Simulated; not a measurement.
Mulliken charges of CH5FN2Si (`N[Si]1(F)CN1`) from r2SCAN/def2-TZVPP (PBE0-D4/def2-TZVP geometry).

| atom | x (Å) | y (Å) | z (Å) | charge (e) |
| --- | --- | --- | --- | --- |
| N1 | -1.436 | 0.970 | 0.658 | -0.467 |
| Si2 | 0.025 | 0.520 | -0.043 | 0.794 |
| F3 | 0.646 | 1.880 | -0.593 | -0.338 |
| C4 | 0.590 | -1.024 | -0.817 | -0.195 |
| N5 | 0.932 | -0.696 | 0.631 | -0.418 |
| H6 | -2.001 | 0.323 | 1.178 | 0.172 |
| H7 | -1.913 | 1.819 | 0.412 | 0.171 |
| H8 | 0.006 | -1.934 | -0.943 | 0.068 |
| H9 | 1.420 | -0.968 | -1.524 | 0.069 |
| H10 | 1.814 | -0.942 | 1.043 | 0.144 |

By hand: the dipole of these point charges (1 e Å = 4.8032 D).

Σ q r = (-0.344, -0.152, 0.009) e Å, of length 0.376 e Å = 1.81 D.

How does the dipole of the full density compare? (An estimate is asked.)

The calculation gave: (-0.248, -0.064, 0.117) e Å, 1.35 D; the point charges give 1.34 times that, at 25° from its direction.

Point charges leave out the atoms' own dipoles, such as those of lone pairs, and Mulliken's split depends on the basis, so the two needn't agree.

Wall times of runs on this molecule (10 atoms): PBE0-D4/def2-TZVPP single point, 1.2 s; PBE0-D4/def2-TZVP relaxation, 18 s; PBE0-D4/def2-TZVP vibrational analysis, 68 s. They ran on 4 threads of Intel Xeon 6975P-C. The hosts were shared, so the times are rough. The program was a development build.
